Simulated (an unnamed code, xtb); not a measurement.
One start, two levels: Sn(OH)3 (intended: SMILES [OH][Sn]([OH])[OH]), every atom displaced at random, sigma 0.10 A.

```xyz
7

Sn    -0.4436     0.5872     0.3063
O     -0.3178     0.3644    -1.8548
H      0.3467     1.0572    -2.2075
O      1.5641     0.8939     0.8920
H      1.8225     0.1325     1.5607
O     -1.2090    -1.1966     1.0631
H     -1.7629    -1.8386     0.2401
```
Charge 0, spin multiplicity 2.

With GFN2-xTB in xtb the first stationary point (minimum) lies 22.5 kcal/mol below the start; the intended bonds are there; point group C3.

Q: What does B3LYP (VWN5)-D3(BJ)/def2-TZVP with def2 ECPs, unrestricted (unnamed code) give from the same start?

A: The same connectivity: the first stationary point (minimum) lies 30.7 kcal/mol below the start; the intended bonds are there; point group C3.
Bond lengths (Å): Sn1–O2 1.993, Sn1–O4 1.993, Sn1–O6 1.993, O2–H3 0.966, O4–H5 0.966, O6–H7 0.966; angles (°): O2–Sn1–O4 105.5, O2–Sn1–O6 105.5, O4–Sn1–O6 105.5, Sn1–O2–H3 112.7, Sn1–O4–H5 112.7, Sn1–O6–H7 112.7. Spin–orbit coupling is left out, which matters for heavy atoms.
GFN2-xTB: This xTB method has no spin polarisation; the multiplicity only sets the occupations.
B3LYP (VWN5)-D3(BJ): <S²> = 0.76. Bonds are judged by distance (1.2 times the sum of covalent radii, 1.32 for bridging hydrogen, 1.5 where pieces are held stiffly; atoms across a flat four-ring of two O, N, S or halogen bridges, and doubly bridged s-block atoms, are not joined).
